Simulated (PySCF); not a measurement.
C₃H₆BFO₂, SMILES OB(O)C1(F)CC1. Heavy atoms are numbered as in [OH:1][B:2]([OH:3])[C:4]1([F:5])[CH2:6][CH2:7]1. Hydrogens are named by the atom that carries them.

Geometry: B3LYP-D3(BJ)/def2-SVP. This is a generated structure with no PubChem entry under its InChIKey; it may be hypothetical. Other conformers were not sampled.

Computed with ωB97X/def2-TZVP run with PySCF.

ESP charges are fitted to the potential on shells at 1.4 to 2.0 van der Waals radii. Atomic charges (e), one atom of each kind:

```csv
atom,ESP fit,meta-Löwdin,Löwdin
O1 (OH),-0.64,-0.53,0.20
B2,0.49,0.46,-0.88
C4,0.16,0.17,-0.26
F5,-0.25,-0.33,0.11
C6 (CH2),-0.34,-0.23,-0.18
H on O1,0.45,0.36,0.22
H on C6,0.17,0.13,0.14
```

Question: Give the Mayer and Wiberg (Löwdin basis) orders of the bonds. (Estimate from the structure and the level; the computed values follow.)

Answer: 
```
bond   Mayer  Wiberg
-----  -----  ------
O1–B2   1.31    1.97
B2–O3   1.32    1.99
B2–C4   1.02    1.07
C4–F5   0.96    1.53
C4–C6   0.91    1.17
C4–C7   0.91    1.17
C6–C7   0.97    1.28
```
